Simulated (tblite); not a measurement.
Species: C6H13BN2.
Atom-mapped SMILES: `[CH3:1][N@@H+:2]1[CH2:3][CH2:4][B@-:5]1([CH3:6])[CH2:7][C:8]#[N:9]` (hydrogens: H10, H11, H12 on C1; H13 on N2; H14, H15 on C3; H16, H17 on C4; H18, H19, H20 on C6; H21, H22 on C7)
Bond orders are those of one Lewis drawing.

Computed with GFN2-xTB (tblite), gas phase: L-BFGS steps from a force-field or distance-geometry start until the largest atomic force falls under 0.01 eV/Å.

Step 41: E = -721.3878 eV
```
atom  x, y, z in Å  |  force x, y, z in eV/Å
C1     -1.4946    1.1906   -0.6716   -0.001   0.010   0.006
N2     -1.0078   -0.1642   -0.4531   -0.034   0.007   0.006
C3     -1.3734   -0.7262    0.8726    0.000   0.008  -0.002
C4      0.0246   -0.6299    1.4813   -0.047  -0.009   0.013
B5      0.6003   -0.3845   -0.0262   -0.030   0.035  -0.002
C6      1.1462   -1.6936   -0.7934    0.005  -0.013  -0.018
C7      1.5196    0.9322   -0.3610    0.016   0.007   0.000
C8      1.2793    2.0651    0.4746   -0.004  -0.013   0.030
N9      1.0550    2.9606    1.1564   -0.008  -0.018  -0.024
H10    -2.5872    1.2237   -0.6618    0.013   0.009  -0.028
H11    -1.1338    1.5648   -1.6288   -0.030   0.012   0.013
H12    -1.1111    1.8321    0.1192   -0.031   0.032  -0.015
H13    -1.3172   -0.7511   -1.2245    0.029  -0.017   0.002
H14    -1.7190   -1.7556    0.7636    0.043   0.019   0.001
H15    -2.1646   -0.1467    1.3548    0.051   0.009   0.000
H16     0.3252   -1.5293    2.0113    0.005  -0.003   0.007
H17     0.1060    0.2067    2.1722    0.024   0.005  -0.021
H18     2.0033   -2.1117   -0.2712    0.025  -0.018  -0.029
H19     0.4039   -2.4878   -0.8555   -0.001  -0.028   0.022
H20     1.4710   -1.4758   -1.8096   -0.001  -0.026  -0.031
H21     2.5706    0.6574   -0.2480    0.004  -0.011   0.063
H22     1.3930    1.2428   -1.4020   -0.029   0.004   0.008
```

Step 42: E = -721.3886 eV
```
atom  x, y, z in Å  |  force x, y, z in eV/Å
C1     -1.4949    1.1915   -0.6731    0.006   0.001   0.014
N2     -1.0083   -0.1632   -0.4533   -0.044  -0.009   0.017
C3     -1.3738   -0.7252    0.8723    0.017   0.002   0.028
C4      0.0241   -0.6323    1.4812    0.003   0.003  -0.006
B5      0.6006   -0.3859   -0.0268   -0.037   0.048  -0.002
C6      1.1467   -1.6947   -0.7947   -0.007   0.006  -0.005
C7      1.5195    0.9317   -0.3595    0.011  -0.006   0.004
C8      1.2768    2.0640    0.4759   -0.002  -0.011   0.008
N9      1.0516    2.9620    1.1536   -0.013  -0.007  -0.004
H10    -2.5876    1.2251   -0.6678    0.016   0.005  -0.034
H11    -1.1282    1.5658   -1.6276   -0.037   0.018   0.006
H12    -1.1155    1.8318    0.1201   -0.023   0.043  -0.007
H13    -1.3207   -0.7505   -1.2228    0.037  -0.023  -0.011
H14    -1.7205   -1.7541    0.7648    0.036   0.018  -0.008
H15    -2.1620   -0.1446    1.3572    0.036   0.015  -0.003
H16     0.3279   -1.5321    2.0094   -0.019   0.006   0.002
H17     0.1099    0.2045    2.1719    0.011  -0.006  -0.023
H18     2.0075   -2.1074   -0.2739    0.017  -0.026  -0.041
H19     0.4045   -2.4897   -0.8498    0.015  -0.033   0.015
H20     1.4659   -1.4779   -1.8131   -0.003  -0.033  -0.022
H21     2.5701    0.6582   -0.2440    0.017  -0.018   0.065
H22     1.3960    1.2425   -1.4008   -0.034   0.006   0.006
```

Step 43: E = -721.3895 eV
```
atom  x, y, z in Å  |  force x, y, z in eV/Å
C1     -1.4950    1.1926   -0.6743    0.006  -0.006   0.016
N2     -1.0096   -0.1622   -0.4531   -0.033  -0.018   0.023
C3     -1.3741   -0.7239    0.8725    0.029  -0.003   0.049
C4      0.0235   -0.6351    1.4812    0.061   0.016  -0.027
B5      0.6001   -0.3869   -0.0274   -0.031   0.038  -0.007
C6      1.1473   -1.6959   -0.7963   -0.019   0.022   0.008
C7      1.5194    0.9311   -0.3578    0.004  -0.018   0.010
C8      1.2738    2.0627    0.4772    0.000  -0.002  -0.015
N9      1.0470    2.9638    1.1500   -0.019   0.003   0.018
H10    -2.5875    1.2268   -0.6758    0.010   0.001  -0.034
H11    -1.1218    1.5675   -1.6258   -0.038   0.022  -0.002
H12    -1.1210    1.8322    0.1215   -0.015   0.049   0.001
H13    -1.3239   -0.7502   -1.2211    0.041  -0.024  -0.020
H14    -1.7220   -1.7520    0.7661    0.022   0.009  -0.013
H15    -2.1583   -0.1414    1.3599    0.010   0.023   0.000
H16     0.3304   -1.5356    2.0072   -0.041   0.013  -0.003
H17     0.1146    0.2015    2.1715   -0.003  -0.012  -0.019
H18     2.0130   -2.1028   -0.2782    0.001  -0.026  -0.053
H19     0.4060   -2.4927   -0.8428    0.033  -0.030   0.008
H20     1.4597   -1.4808   -1.8176   -0.009  -0.039  -0.006
H21     2.5697    0.6587   -0.2383    0.023  -0.023   0.059
H22     1.3984    1.2420   -1.3994   -0.031   0.007   0.008
```

Step 44: E = -721.3907 eV
```
atom  x, y, z in Å  |  force x, y, z in eV/Å
C1     -1.4952    1.1941   -0.6757    0.000  -0.009   0.013
N2     -1.0119   -0.1612   -0.4526   -0.002  -0.019   0.020
C3     -1.3739   -0.7222    0.8737    0.035  -0.005   0.056
C4      0.0239   -0.6384    1.4805    0.110   0.027  -0.043
B5      0.5990   -0.3875   -0.0284   -0.013   0.010  -0.019
C6      1.1475   -1.6969   -0.7983   -0.027   0.029   0.017
C7      1.5194    0.9301   -0.3554   -0.003  -0.024   0.015
C8      1.2699    2.0610    0.4789    0.002   0.012  -0.038
N9      1.0408    2.9658    1.1457   -0.024   0.010   0.039
H10    -2.5873    1.2292   -0.6870   -0.002  -0.004  -0.029
H11    -1.1147    1.5701   -1.6236   -0.031   0.021  -0.009
H12    -1.1285    1.8336    0.1232   -0.006   0.046   0.008
H13    -1.3271   -0.7503   -1.2195    0.043  -0.020  -0.020
H14    -1.7233   -1.7492    0.7677    0.003  -0.006  -0.013
H15    -2.1532   -0.1370    1.3635   -0.020   0.029   0.010
H16     0.3332   -1.5397    2.0043   -0.059   0.016  -0.008
H17     0.1209    0.1975    2.1707   -0.016  -0.009  -0.009
H18     2.0199   -2.0972   -0.2849   -0.019  -0.020  -0.060
H19     0.4084   -2.4969   -0.8335    0.050  -0.023  -0.001
H20     1.4513   -1.4855   -1.8235   -0.021  -0.039   0.013
H21     2.5692    0.6586   -0.2294    0.019  -0.026   0.045
H22     1.4012    1.2415   -1.3972   -0.018   0.005   0.014
```

Question: Estimate the geometry and energy of step 45. (The exact step hangs on the optimiser's Hessian estimate; all steps are aligned on step 44, rigid shifts and turns removed.)

Answer: E = -721.3921 eV, largest force 0.134 eV/Å
```
atom  x, y, z in Å  |  force x, y, z in eV/Å
C1     -1.4958    1.1957   -0.6775   -0.009  -0.007   0.004
N2     -1.0149   -0.1603   -0.4518    0.040  -0.008   0.011
C3     -1.3728   -0.7202    0.8762    0.030  -0.002   0.041
C4      0.0264   -0.6417    1.4789    0.122   0.033  -0.044
B5      0.5973   -0.3878   -0.0304    0.013  -0.025  -0.033
C6      1.1471   -1.6977   -0.8005   -0.028   0.019   0.014
C7      1.5195    0.9286   -0.3521   -0.005  -0.016   0.019
C8      1.2649    2.0592    0.4808    0.002   0.029  -0.052
N9      1.0327    2.9677    1.1414   -0.026   0.010   0.052
H10    -2.5874    1.2322   -0.7014   -0.014  -0.013  -0.016
H11    -1.1071    1.5739   -1.6213   -0.020   0.013  -0.011
H12    -1.1379    1.8362    0.1249    0.001   0.032   0.008
H13    -1.3302   -0.7509   -1.2179    0.042  -0.009  -0.008
H14    -1.7242   -1.7459    0.7697   -0.017  -0.017  -0.004
H15    -2.1470   -0.1312    1.3680   -0.040   0.026   0.020
H16     0.3363   -1.5440    2.0005   -0.065   0.012  -0.013
H17     0.1288    0.1926    2.1693   -0.021   0.004   0.007
H18     2.0276   -2.0906   -0.2942   -0.036  -0.010  -0.059
H19     0.4121   -2.5026   -0.8218    0.058  -0.013  -0.010
H20     1.4405   -1.4927   -1.8306   -0.035  -0.032   0.029
H21     2.5687    0.6576   -0.2169    0.004  -0.025   0.022
H22     1.4049    1.2413   -1.3942    0.003  -0.002   0.020
```

The energy changes by -0.0014 eV. The first-order estimate −F·Δx gives -0.0020 eV and the mean of the old and new forces, exact on a quadratic surface, -0.0015 eV. The step makes an angle of 78° with the force vector and moves no atom by more than 0.015 Å.

The cost below is that of the whole relaxation. The run took 0.96 s of wall time on Intel Xeon 6975P-C, one thread, no GPU, shared host.
